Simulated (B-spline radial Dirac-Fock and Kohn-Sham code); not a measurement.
**X-ray form factors of radium in several charge states**

These are calculated numbers from a radial atomic solver; the model is relativistic Hartree-Fock (Dirac-Fock) wave functions, averaged over the configuration.

Configurations: Ra²¹⁺ [Kr] 4d10 4f14 5s2 5p5; Ra²⁴⁺ [Kr] 4d10 4f14 5s2 5p2; Ra²⁵⁺ [Kr] 4d10 4f14 5s2 5p1; Ra²⁶⁺ [Kr] 4d10 4f14 5s2; Ra²⁷⁺ [Kr] 4d10 4f14 5s1; Ra³⁰⁺ [Kr] 4d10 4f12. The first column is f₀ of Ra²¹⁺, the others are differences from it.

| s (Å⁻¹) | Ra²¹⁺ | Δ Ra²⁴⁺ | Δ Ra²⁵⁺ | Δ Ra²⁶⁺ | Δ Ra²⁷⁺ | Δ Ra³⁰⁺ |
| --- | --- | --- | --- | --- | --- | --- |
| 0 | 67.000 | -3.000 | -4.000 | -5.000 | -6.000 | -9.000 |
| 0.1 | 66.277 | -2.850 | -3.803 | -4.757 | -5.718 | -8.645 |
| 0.2 | 64.198 | -2.435 | -3.257 | -4.083 | -4.933 | -7.650 |
| 0.3 | 61.017 | -1.847 | -2.481 | -3.124 | -3.810 | -6.208 |
| 0.4 | 57.083 | -1.205 | -1.631 | -2.068 | -2.565 | -4.575 |
| 0.5 | 52.763 | -0.621 | -0.852 | -1.096 | -1.405 | -3.001 |
| 0.7 | 44.164 | +0.116 | +0.142 | +0.161 | +0.138 | -0.703 |
| 0.9 | 36.718 | +0.262 | +0.351 | +0.441 | +0.533 | +0.210 |
| 1.1 | 30.734 | +0.115 | +0.160 | +0.209 | +0.288 | +0.227 |
| 1.4 | 24.066 | -0.084 | -0.112 | -0.138 | -0.146 | -0.105 |
